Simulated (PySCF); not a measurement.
From results back to the method.

C₃H₅AlBrF.
Cartesian coordinates in Å at the PBE0-D3(BJ)/def2-SVP level; atoms count from 1:
```xyz
11
C3H5AlBrF angstrom
F      0.441    1.384   -0.753
C      1.340    0.794    0.140
C      1.009   -0.391    0.630
C     -0.267   -1.067    0.235
Al    -1.305    0.265   -0.804
Br    -2.666    1.580    0.465
H      2.200    1.442    0.298
H      1.716   -0.842    1.336
H     -0.804   -1.404    1.138
H     -0.039   -1.981   -0.342
H     -1.586    0.192   -2.357
```

The closed-shell ground state was solved 7 times with PySCF (density fitting, gas phase), always in the pcSseg-1 basis (158 functions), with these functionals: B97-2, BHandHLYP, BLYP, HF, LC-wPBE, mPW1PW91 and wB97X-D. The calculation is non-relativistic and has no spin–orbit coupling, an omission that weighs most on bromine.

```
row  total energy (Eh)  HOMO (eV)  LUMO (eV)  dipole (D)
  P         -3032.9389     -10.34       1.97        4.30
  Q         -3033.6446      -7.68      -0.34        4.17
  R         -3034.1155      -7.41      -0.38        4.16
  S         -3029.9964     -10.55       2.82        4.51
  T         -3033.4794      -6.19      -1.21        3.94
  U         -3033.3743      -8.75       0.77        4.27
  V         -3033.4931      -9.50       1.51        4.23
```

**Question.** Which functional belongs to which row?

**Answer.** P = LC-wPBE, Q = mPW1PW91, R = B97-2, S = HF, T = BLYP, U = BHandHLYP, V = wB97X-D. By rising HOMO–LUMO gap: BLYP (GGA) 4.98 eV; B97-2 (global hybrid, 21 % exact exchange) 7.03 eV; mPW1PW91 (global hybrid, 25 % exact exchange) 7.34 eV; BHandHLYP (global hybrid, 50 % exact exchange) 9.52 eV; wB97X-D (range-separated hybrid) 11.01 eV; LC-wPBE (range-separated hybrid) 12.31 eV; HF (all exact exchange) 13.37 eV. Total energies of different functionals aren't bounds to one another; each is stationary for its own functional.

One conformer stands for the species.

Note: wB97X-D ran without an empirical dispersion term, which enters the total energy and its gradient alone.

Wall times with 11 atoms in the input: HF/pcSseg-1 NMR shielding, 15 s; mPW1PW91/pcSseg-1 NMR shielding, 18 s; BHandHLYP/pcSseg-1 NMR shielding, 20 s; B97-2/pcSseg-1 NMR shielding, 21 s; BLYP/pcSseg-1 NMR shielding, 25 s; wB97X-D/pcSseg-1 NMR shielding, 29 s; LC-wPBE/pcSseg-1 NMR shielding, 32 s. They ran on one thread of Arm Neoverse V1. This isn't a like-for-like benchmark. The hosts were shared with other jobs, which can slow a run.
